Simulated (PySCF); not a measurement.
## Bonding in In(SMe2)H3

Compound: In(SMe2)H3, C2H9InS.
Cartesian coordinates in Å at the PBE0-D3(BJ)/def2-SVP level; atoms count from 1:
```xyz
13
C2H9InS angstrom
In     0.4765    0.7327   -2.0310
S      0.4247    0.6311    0.7187
C      0.9628   -1.0747    0.9577
C     -1.3543    0.4511    0.9579
H      0.4637   -1.7405    0.2389
H      0.7595   -1.3922    1.9902
H      2.0462   -1.0958    0.7789
H     -1.7703   -0.2707    0.2400
H     -1.5661    0.1376    1.9899
H     -1.8023    1.4379    0.7798
H      2.2009    0.6706   -2.2445
H     -0.3900    2.2281   -2.2161
H     -0.4208   -0.7674   -2.1381
```

Bond orders from the PBE0/pcSseg-1 (def2-TZVP on In) density (PySCF). Geometry: PBE0-D3(BJ)/def2-SVP; no solvent, vibrations or thermal averaging. Atoms past krypton carry effective core potentials; spin–orbit coupling is left out.

Task: Set the Mayer orders of the bonds between heavy atoms beside their lengths.

Result: 
```
  bond  length (Å)  Mayer order
In1–S2       2.752        0.298
 S2–C3       1.805        0.973
 S2–C4       1.804        0.974
```

Task: And the bonds to hydrogen?

Result: H–In: 0.93 to 0.94 (3 bonds); C–H: 0.94 to 0.95 (6 bonds).

Task: Sum the orders of all bonds at each heavy atom with more than one neighbour.

Result: In1 3.109, S2 2.245, C3 3.808, C4 3.809. Orders between atoms that aren't bonded are not in these sums.

For a closed shell the Mayer order of atoms A and B is Σ (PS)μν (PS)νμ over the basis functions μ on A and ν on B, with P the density and S the overlap matrix.

These values come from a run that also computed NMR shieldings. The run took 16 s (with the writing of density and orbital grids) on one thread, Arm Neoverse V2 (aarch64), shared host with 32 logical CPUs at a one-minute load of 12, and the process peaked at 0.94 GiB of memory.
